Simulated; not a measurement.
Saddle point of CH$_{7}$AlN$_{2}$O, singlet (CH₇AlN₂O ([CH3][NH][Al]([NH2])[OH]) → AlNH₂O ([NH][Al][OH]) + CH₅N ([CH3][NH2]) (still joined by a long Al–N bond); bonds formed: N2–H5; bonds broken: N4–H5; bonds weakened to dative contacts: Al1–N2), PBE0-D4/def2-TZVP structure:

```
12
angstrom
Al -0.8465 1.0447 0.2559
N 0.6827 -0.0071 -0.3074
C 0.8847 -1.3947 0.0941
N -1.3718 0.8313 -1.3459
H -0.0761 0.1495 -1.2303
O -1.0506 1.6335 1.8285
H 1.5662 0.4606 -0.4656
H 1.3020 -1.4766 1.1020
H 1.5486 -1.9207 -0.5969
H -0.0790 -1.9086 0.0827
H -2.1314 1.0604 -1.9616
H -0.4289 1.5275 2.5445
```

Energies are electronic, without zero-point energy. Barriers and step energies count from the start structure reached by relaxing down the imaginary mode; all methods use the PBE0-D4 structures, on which another method's saddle can fall below an end. Program: an electronic-structure code. Basis: def2-TZVPP, with def2-QZVPP for the basis limit. Cores are frozen in the correlated methods. B3LYP uses VWN-RPA correlation. Extrapolation: Hartree–Fock as exp(−7.88 √X), correlation as X^−2.97.

```
      method  barrier (eV)  step energy (eV)
       SPW92         2.002             2.037
      PBE-D4         2.180             2.061
     BLYP-D4         2.305             2.095
   r2SCAN-D4             ?             2.227
      B97M-V         2.550             2.283
     PBE0-D4         2.411             2.262
    B3LYP-D4         2.483             2.263
  r2SCAN0-D4         2.529             2.357
    BHLYP-D4             ?             2.469
CAM-B3LYP-D4         2.561             2.361
     wB97X-V         2.575             2.366
     wB97M-V             ?             2.303
      B2PLYP         2.484             2.247
    PBE-QIDH         2.513             2.327
  RPA on PBE         2.468             2.187
          HF         3.163             2.718
         MP2         2.434             2.225
        CCSD         2.640             2.356
     CCSD(T)         2.510             2.252
```

Problem. Fill in the withheld barriers. (Judge from chemistry; the value comes from the calculation.)

Solution. By the calculation: wB97M-V 2.525; r2SCAN-D4 2.379; BHLYP-D4 2.742 eV. Each is the energy of the saddle less that of the start structure, by the same method.

For comparison, the barrier by CCSD(T) at an estimated basis limit (MP2 extrapolated from triple and quadruple zeta, plus CCSD(T) − MP2 in triple zeta) is 2.515 eV.

No T1 diagnostic of these runs exceeds 0.017.

Labels in which every atom is bracketed show which atoms are joined, not bond orders.

For scale, one of the runs: CCSD(T)/def2-TZVPP, 264 basis functions, launched by `dft run in.yaml --threads 8 --pin off --events-out ev --progress --plain --max-ram 19148MiB`. Time: 24 s of wall clock on 8 CPU threads of an Intel Xeon 6975P-C; the host was shared. Peak host memory: 7.1 GiB.
